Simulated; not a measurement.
`F[SiH2][O][ZnH]` + HBr → `[ZnH][O][SiH2]Br` + H–F at 400 K and 1 bar (ligand exchange at the Si–F bond).

Computed with an electronic-structure code on PBE0-D4/def2-TZVP structures; ΔE is electronic, products minus reactants. CCSD(T)/CBS adds triple-zeta CCSD(T) − MP2 to the extrapolated MP2 energy (def2 sets, frozen cores). This one scheme is used for every species. For Br outer-core shells are correlated without core-valence functions, which leaves a few kJ/mol of doubt a bond. Scalar relativity is left out up to krypton. Each species was taken in one conformer, which may not be the lowest.

```json
{"species": "`F[SiH2][O][ZnH]`", "CCSD(T)/CBS energy (Eh)": "-2244.35972", "H − E (kJ/mol)": "109.5", "S (J/(mol·K))": "369.0"}
{"species": "HBr", "CCSD(T)/CBS energy (Eh)": "-2573.91920", "H − E (kJ/mol)": "27.6", "S (J/(mol·K))": "207.2"}
{"species": "`[ZnH][O][SiH2]Br`", "CCSD(T)/CBS energy (Eh)": "-4717.86743", "H − E (kJ/mol)": "106.6", "S (J/(mol·K))": "390.7"}
{"species": "H–F", "CCSD(T)/CBS energy (Eh)": "-100.39570", "H − E (kJ/mol)": "36.5", "S (J/(mol·K))": "182.2"}
```

H − E and S are ideal-gas, rigid-rotor, harmonic terms from PBE0-D4/def2-TZVP, for one conformer and one mirror image of each species. 1 Eh = 2625.50 kJ/mol, R = 8.31446 J/(mol·K).

Problem. By hand: ΔE, ΔH, ΔS and ΔG.

Solution. ΔE = (-4717.86743) + (-100.39570) − (-2244.35972) − (-2573.91920) = 0.01579 Eh = 41.5 kJ/mol. Δ(H − E) = 106.6 + 36.5 − 109.5 − 27.6 = 6.0, so ΔH = 47.5 kJ/mol. ΔS = 390.7 + 182.2 − 369.0 − 207.2 = -3.3 J/(mol·K). ΔG = 47.5 − 400 × (-3.3)/1000 = 48.8 kJ/mol.

Problem. By hand: the equilibrium constant, and the temperature at which ΔG would vanish if ΔH and ΔS stayed fixed.

Solution. log₁₀ K = −ΔG/(RT ln 10) = -6.4. ΔH and −TΔS have one sign here, so there is no such temperature.

The number of gas molecules stays the same, so ΔS is small and ΔH decides. A doubt of 5 kJ/mol in ΔE shifts log₁₀ K by 0.7 here. Other conformers and mirror images would add mixing entropy, several J/(mol·K) or more a flexible species. Modes under 60 cm⁻¹, often nearly free rotors, make the harmonic entropy too high. These are equilibria of isolated gas molecules and say nothing of rates. Largest T1 diagnostic: 0.015 (customary marks: 0.02 for closed shells, 0.045 for open ones).

ΔS is within the doubt of such terms, so its sign, and with it that verdict, could turn.

Wall times of runs on species here (2 to 7 atoms): PBE0-D4/def2-TZVP relaxation (4 runs), 0.76 to 42 s each; PBE0-D4/def2-TZVP vibrational analysis (4 runs), 1.2 s to 2.1 min each. They ran on 2 to 4 threads of various AMD EPYC and Arm Neoverse processors (where recorded). Some hosts were shared, and the program was a development build.
